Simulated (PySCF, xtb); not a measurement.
Ga(F)(Me)2(OH2) (C2H8FGaO), SMILES O.[CH3][Ga]([CH3])[F] (of its parts, which are bonded in the computed structure), neutral, multiplicity 1.

Harmonic wavenumbers (cm⁻¹) from GFN2-xTB (xtb 6.7.1) at its own minimum, in rising order: 61, 71, 76, 82, 104, 116, 137, 165, 227, 354, 396, 460, 484, 530, 635, 638, 664, 682, 1269, 1278, 1443, 1446, 1455, 1457, 1461, 2957, 2963, 2972, 2973, 2975, 2977, 3502, 3523.

Question: What does PBE0-D3(BJ)/def2-SVP (PySCF) give at its own minimum? (Estimate from the structure and the level; the computed values follow.)

Answer: 49, 69, 123, 142, 149, 179, 224, 282, 365, 541, 548, 594, 613, 679, 700, 731, 752, 814, 1222, 1222, 1426, 1429, 1433, 1437, 1622, 3055, 3061, 3159, 3165, 3166, 3176, 3581, 3895. Paired by order, the mean absolute difference is 105 cm⁻¹ and the zero-point energies are 57.9 and 62.3 kcal/mol.
